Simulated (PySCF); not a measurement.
Predicted microwave data (PBE0/def2-SVPD in PySCF (dipole) on a GFN2-xTB geometry, gas phase) for one isomer of C5H8O4:

| Property | Result |
| --- | --- |
| Rotational constants | A = 3950, B = 928.0, C = 893.8 MHz |
| Dipole components | \|μa\| = 0.64 D, \|μb\| = 1.63 D, \|μc\| = 0.03 D |
| Inertial defect | -107.09 u·Å² |
| κ | -0.98 |

Question: Which candidate fits, each taken in the one conformer that was computed?
A. `[CH3:1][CH2:2][O:3][C:4](=[O:5])[C:6](=[O:7])[O:8][CH3:9]` with C1–C2–O3–C4 83°, C2–O3–C4–O5 1°, O3–C4–C6–O7 -8°, C4–C6–O8–C9 180°
B. `[O:1]=[C:2]([OH:3])[CH:4]1[O:5][CH2:6][CH2:7][CH2:8][O:9]1` with O1–C2–O3–H 0°, O1–C2–C4–O5 130°, C2–C4–O5–C6 -71°, C4–O5–C6–C7 -57°, O5–C6–C7–C8 55°, C6–C7–C8–O9 -53°
C. `[CH3:1][O:2][C:3](=[O:4])[CH2:5][O:6][C:7]([CH3:8])=[O:9]` with C1–O2–C3–O4 2°, O2–C3–C5–O6 163°, C3–C5–O6–C7 -63°, C5–O6–C7–C8 174°

Answer: C. It is COC(=O)COC(C)=O, a near-prolate asymmetric top, point group C1. The candidates at the same level (rigid rotor, commonest isotopes):

| SMILES | A (MHz) | B (MHz) | C (MHz) | μa (D) | μb (D) | μc (D) | Δ (u·Å²) | point group | rotor |
| --- | --- | --- | --- | --- | --- | --- | --- | --- | --- |
| COC(=O)COC(C)=O | 3950 | 928.0 | 893.8 | 0.64 | 1.63 | 0.03 | -107.09 | C1 | near-prolate asymmetric top |
| CCOC(=O)C(=O)OC | 4248 | 854.8 | 768.3 | 0.30 | 0.10 | 0.49 | -52.42 | C1 | near-prolate asymmetric top |
| O=C(O)C1OCCCO1 | 2761 | 1484 | 1234 | 0.37 | 1.19 | 1.56 | -113.94 | C1 | asymmetric top |

`CCOC(=O)C(=O)OC` has C 14 % too low; `O=C(O)C1OCCCO1` has B 60 % too high. No structure here is proved a minimum.

Cost: 3 timed runs behind this (TDDFT PBE0/def2-SVPD; inputs of 17 atoms) took 34 s to 2.3 min of wall time each, on one thread of AMD EPYC 9R14 or Arm Neoverse V1 (where recorded). Some hosts were shared with other jobs.
